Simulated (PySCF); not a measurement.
Dy(CN)3 at several levels of theory

Computed with PySCF 2.14.0 (density fitting, no spin-orbit coupling) at the geometry relaxed with PBE0:

```xyz
7
Dy(CN)3 (singlet in the valence; each metal's 4f electrons, 9 of them, lie in its core potential, out of spins and levels)
Dy    0.0000    0.0000    0.0000
C     2.3455    0.0000    0.0000
N     3.5119    0.0000    0.0000
C    -1.1727    2.0312    0.0000
N    -1.7560    3.0414    0.0000
C    -1.1727   -2.0312    0.0000
N    -1.7559   -3.0414    0.0000
```

```
 level                                                 basis    state  HOMO (eV)  gap (eV)  charge on Dy1 (e)  population of f-type functions on Dy1 (polarisation alone where 4f lies in the core)  dipole about the centre of mass (D)  largest force component (eV/Å)
  PBE0     Dy lcecp-1-SVP with ECP55, C def2-SVP, N def2-SVP  singlet      -9.86      6.12               1.42                                                                                  0.03                                 0.00                            0.01
revPBE                                              the same  singlet      -8.07      3.72               1.25                                                                                  0.03                                 0.00                            1.92
  PBE0  Dy lcecp-1-TZVP with ECP55, C def2-TZVP, N def2-TZVP  singlet      -9.96      6.14               1.70                                                                                  0.03                                 0.00                            0.94
```

In the lcecp rows the 4f levels are missing from HOMO and gap, and the state counts the valence alone.

Charges are Mulliken's, which hang on the basis. The relaxation used the grid (50, 194), these runs (75, 302) or, all-electron (x2c bases, spin-free X2C Hamiltonian), (99, 590).

A further run in the first row's basis gives HOMO (eV) -8.00, gap (eV) 3.52, charge on Dy1 (e) 1.14, population of f-type functions on Dy1 (polarisation alone where 4f lies in the core) 0.03, dipole about the centre of mass (D) 0.00, largest force component (eV/Å) 1.63. Which level was it?
A. BP86
B. wB97X
C. BLYP

C. The others give HOMO -12.41 eV (wB97X); -8.26 eV (BP86).

In the first row's basis the gap widens with exact exchange: 3.5 to 3.9 eV for BLYP, revPBE, BP86 (none); 6.1 eV for PBE0 (a fixed share); 10.8 eV for wB97X (rising or full at long range).

A frequency check found unstable modes (1, the lowest at -10 cm⁻¹), so the relaxed geometry is a saddle point, or these are noise. An lcecp potential fixes the number of 4f electrons, so in runs with it no electron can move into or out of that shell.

Time and hardware: 6 timed runs behind this (inputs of 7 atoms) took 6.7 to 22 s of wall time each (median 7.9 s), on 2 threads of Intel Xeon Platinum 8488C (Sapphire Rapids). The hosts were shared with other jobs.
